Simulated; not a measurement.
All-electron atom: Pu IV in [Hg] 5f5 6p4 7s2 (not the ground configuration). Calculated with a radial shooting solver on a logarithmic mesh with Libxc functionals: Dirac Kohn-Sham, PBE, spin-unpolarised, spherical densities, point nucleus; open shells fill j = l - 1/2 first.

Unscreened Slater integrals over Kohn-Sham orbitals (cm^-1). Large and small components are both included. Empty in this configuration: 5f7/2.

integral,value
"F0(7s1/2,7s1/2)",64935
"F0(7s1/2,5f5/2)",80722
"G3(7s1/2,5f5/2)",5883.8
"F0(7s1/2,6p3/2)",76931
"G1(7s1/2,6p3/2)",10255
"F0(7s1/2,6p1/2)",78502
"G1(7s1/2,6p1/2)",6569.8
"F0(7s1/2,5f7/2)",80514
"G3(7s1/2,5f7/2)",6110.3
"F0(5f5/2,5f5/2)",161360
"F2(5f5/2,5f5/2)",80660
"F4(5f5/2,5f5/2)",52667
"F0(5f5/2,6p3/2)",128660
"F2(5f5/2,6p3/2)",57320
"G2(5f5/2,6p3/2)",36867
"G4(5f5/2,6p3/2)",27580
"F0(5f5/2,6p1/2)",140500
"G2(5f5/2,6p1/2)",49430
"F0(5f5/2,5f7/2)",159620
"F2(5f5/2,5f7/2)",79743
"F4(5f5/2,5f7/2)",52042
"G2(5f5/2,5f7/2)",79650
"G4(5f5/2,5f7/2)",51992
"G6(5f5/2,5f7/2)",38141
"F0(6p3/2,6p3/2)",114060
"F2(6p3/2,6p3/2)",62749
"F0(6p3/2,6p1/2)",120690
"G2(6p3/2,6p1/2)",62373
"F0(6p3/2,5f7/2)",127890
"F2(6p3/2,5f7/2)",57720
"G2(6p3/2,5f7/2)",38115
"G4(6p3/2,5f7/2)",28359
"F0(6p1/2,6p1/2)",129300
"F0(6p1/2,5f7/2)",139470
"G4(6p1/2,5f7/2)",36629
"F0(5f7/2,5f7/2)",157940
"F2(5f7/2,5f7/2)",78900
"F4(5f7/2,5f7/2)",51479
"F6(5f7/2,5f7/2)",37756

Run time: the run behind this took 0.26 s of wall time on one thread (processor not recorded).
